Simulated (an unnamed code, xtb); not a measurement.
# CH3BClIn: which of two structures lies lower

Structure a is a singlet given by its coordinates and structure b is `C[B](Cl)[In]`, a singlet. Both are isolated molecules in the gas phase, relaxed with B3LYP-D3(BJ)/def2-SVP.

a (Å):

```xyz
7

C    -0.4879    3.2014    0.3268
B    -0.7407    1.7480    0.3600
Cl   -1.1654    0.9162   -1.2380
In    1.2953    2.8067   -1.4025
H    -0.5225    0.9798    1.2602
H    -0.9826    3.8426   -0.4202
H    -0.1800    3.7450    1.2281
```

Close contacts (Å): C1–B2 1.48, C1–In4 2.52, B2–Cl3 1.85, B2–In4 2.89, Cl3–In4 3.11, C1–H6 1.10, C1–H7 1.10, B2–H5 1.20.

b (Å):

| atom | x (Å) | y (Å) | z (Å) |
| --- | --- | --- | --- |
| C | -1.3117 | 1.4565 | 1.3213 |
| B | -2.4859 | 0.5080 | 1.7285 |
| Cl | -2.6745 | -1.0001 | 0.7430 |
| In | -4.2397 | 0.2729 | 3.4318 |
| H | -0.4484 | 1.1421 | 1.9445 |
| H | -1.4991 | 2.5109 | 1.5802 |
| H | -0.9933 | 1.3780 | 0.2677 |

Task: Estimate E(b) − E(a) at the level CCSD(T)/def2-SVP + ΔMP2/def2-TZVPP.

Result: Calculated at CCSD(T)/def2-SVP + ΔMP2/def2-TZVPP: E(b) − E(a) = +21.9 kcal/mol, so structure a lies lower.

How the difference moves with the method:

| level | geometry | E(b) − E(a) (kcal/mol) | departure from the last row (kcal/mol) | job, with rough time for the two |
| --- | --- | --- | --- | --- |
| B3LYP-D3(BJ)/def2-SVP | B3LYP-D3(BJ)/def2-SVP | +22.2 | +0.2 | optimisation, 2 min |
| HF/def2-SVP | B3LYP-D3(BJ)/def2-SVP | +16.4 | −5.5 | part of the CCSD(T) run |
| MP2/def2-SVP | B3LYP-D3(BJ)/def2-SVP | +22.4 | +0.4 | part of the CCSD(T) run |
| CCSD(T)/def2-SVP | B3LYP-D3(BJ)/def2-SVP | +19.9 | −2.0 | single point |
| CCSD(T)/def2-SVP + ΔMP2/def2-TZVPP | B3LYP-D3(BJ)/def2-SVP | +21.9 |  | single point, 34 s |

None of the levels shown reverses the order. The largest departure from CCSD(T)/def2-SVP + ΔMP2/def2-TZVPP is that of HF/def2-SVP, 5.5 kcal/mol. Levels run at GFN2-xTB geometries aren't shown. The last row adds to CCSD(T) the change of the MP2 difference between the two basis sets, here +2.0 kcal/mol.

With harmonic frequencies from B3LYP-D3(BJ)/def2-SVP (ideal gas, rigid rotor, one conformer each, 298.15 K, 1 atm): on the last row, ΔE + ΔZPE = +22.4, ΔH = +22.8, ΔG = +21.6 kcal/mol.

The correlated steps freeze 11 core orbitals; the filled d shell of In is correlated, in a basis made for valence electrons. Atoms past krypton carry core potentials in the def2 sets and no spin–orbit term is included. Codes used: unnamed code; the last row on 1 thread of Arm Neoverse V1 on a shared host.
